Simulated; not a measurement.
A set of 12 reactions (redistribution), with CCSD(T)/CBS values in kJ/mol:

```json
{"reaction": "`C[BH][ZnH]` + `O[SiH2]N[SiH3]` → `O[SiH2][BH][ZnH]` + `CN[SiH3]`", "ΔE": "169.2"}
{"reaction": "`B[Se]C=O` + `C=CB(S)Cl` → `B[Se]C=C` + `O=CB(S)Cl`", "ΔE": "62.6"}
{"reaction": "`ClC[SiH2][SbH2]` + `CN[SiH](C)O` → `CN[SiH2]CCl` + `C[SiH](O)[SbH2]`", "ΔE": "23.2"}
{"reaction": "`[ZnH][Br]` + `N[Si@H](Cl)O[Si@@H](N)O` → `[Cl][Zn][Br]` + `N[SiH2]O[SiH](N)O`", "ΔE": "-15.5"}
{"reaction": "`C[SiH2][SiH]1C=N1` + `[SiH3][Al]1[CH2][SiH2]1` → `[SiH3][SiH]1C=N1` + `C[SiH2][Al]1[CH2][SiH2]1`", "ΔE": "3.7"}
{"reaction": "`[NH2][In]([NH2])[SH]` + `[OH][Al]([F])[Br]` → `[NH2][In]([OH])[SH]` + `[NH2][Al]([F])[Br]`", "ΔE": "17.9"}
{"reaction": "`C[BH][GeH2][F]` + `C[SiH2][AlH][OH]` → `C[BH][AlH][SiH2]C` + `[OH][GeH2][F]`", "ΔE": "128.0"}
{"reaction": "`C=[CH][Ge]([F])([F])[F]` + `FB(F)c1ccccc1` → `[F][Ge]([F])([F])[c]1ccccc1` + `C=CB(F)F`", "ΔE": "2.1"}
{"reaction": "`O=C=[N][GeH3]` + `N/C(Cl)=[CH]/[AlH2]` → `N/C(Cl)=[CH]/[GeH3]` + `O=C=[N][AlH2]`", "ΔE": "-76.8"}
{"reaction": "`[NH2][In]([NH2])[SH]` + `SB(S)Br` → `[NH2][In]([NH2])[Br]` + `SB(S)S`", "ΔE": "-38.7"}
{"reaction": "`O[CH2][Zn][SH]` + `[OH][GeH2][F]` → `O[CH2][ZnH]` + `[OH][GeH]([F])[SH]`", "ΔE": "53.5"}
{"reaction": "`[Cl][GeH2][SeH]` + `CBCBr` → `CBC[SeH]` + `[Cl][GeH2][Br]`", "ΔE": "-46.9"}
```

Program: an electronic-structure code. Geometries: PBE0-D4/def2-TZVP. ΔE: electronic, gas phase. CCSD(T)/CBS is the MP2 limit (def2-TZVPP, def2-QZVPP) plus CCSD(T) − MP2 in def2-TZVPP, frozen cores. Double bonds are as drawn, so ΔE can hold a change between cis and trans. Functionals use def2-TZVPP. B3LYP here is the variant with VWN-RPA as its local correlation; programs differ in this. def2 core potentials past Kr. For Br, Ge, In, Sb, Se outer-core shells are correlated without core-valence functions, which leaves a few kJ/mol of doubt a bond. Scalar relativity is left out up to krypton. One conformer a species, not always the lowest. Close contacts that the SMILES don't draw, and that count in the energies: Br···B 2.47 Å in `CBCBr`; Se···B 2.35 Å in `CBC[SeH]`.

Give the mean, mean absolute and largest difference (level minus CCSD(T)/CBS, kJ/mol) for: r2SCAN-D4, B3LYP-D4, ωB97X-V, ωB97M-V, r2SCAN, PBE0, B3LYP, HF/def2-TZVPP, MP2/def2-TZVPP, SCS-MP2/def2-TZVPP, CCSD/def2-TZVPP, CCSD(T)/def2-TZVPP, MP2/def2-QZVPP, SCS-MP2/def2-QZVPP. (An estimate is asked.)

Computed: 
```tsv
level	mean	mean absolute	largest
r2SCAN-D4	0.8	4.1	13.0
B3LYP-D4	0.4	3.9	12.6
ωB97X-V	-0.9	3.3	7.8
ωB97M-V	0.7	2.8	11.9
r2SCAN	0.9	4.0	12.3
PBE0	-0.6	4.3	-10.4
B3LYP	0.7	3.6	9.4
HF/def2-TZVPP	-0.5	4.5	-11.9
MP2/def2-TZVPP	1.1	3.5	9.1
SCS-MP2/def2-TZVPP	-0.1	2.6	6.2
CCSD/def2-TZVPP	-0.7	2.0	-5.4
CCSD(T)/def2-TZVPP	-0.7	2.5	-7.2
MP2/def2-QZVPP	1.5	2.9	10.8
SCS-MP2/def2-QZVPP	0.4	1.5	5.5
```

The largest T1 diagnostic in the set is 0.017, for `[SiH3][SiH]1C=N1` (customary mark 0.02).

CCSD(T)/CBS is a level of theory with its own doubt, and the functionals carry their triple-zeta basis error, so these figures describe this set and don't rank the functionals.

Wall-clock times of runs on species here (3 to 15 atoms): PBE0-D4/def2-TZVPP single point (46 runs), 1.4 to 26 s each on 2 to 4 threads, plus one NVIDIA H100 GPU for 4 of the runs; r2SCAN-D4/def2-TZVPP single point (46 runs), 2.1 to 11 s each on 2 to 4 threads, plus one NVIDIA H100 GPU for 4 of the runs; CCSD(T)/def2-QZVPP single point (4 runs), 3.1 to 32 s each on one NVIDIA H100 GPU, with 2 threads; wB97M-V/def2-TZVPP single point (46 runs), 4.4 to 23 s each on 2 to 4 threads, plus one NVIDIA H100 GPU for 4 of the runs; PBE0-D4/def2-TZVP relaxation (46 runs), 7 s to 2.1 min each on 2 to 4 threads, plus one NVIDIA H100 GPU for 4 of the runs; PBE0-D4/def2-TZVP vibrational analysis (29 runs), 23 s to 4.5 min each on 2 to 4 threads, plus one NVIDIA H100 GPU for 2 of the runs. They ran on various AMD EPYC, Arm Neoverse and Intel Xeon processors (where recorded). Some hosts and some GPUs were shared with other jobs. The program was a development build.
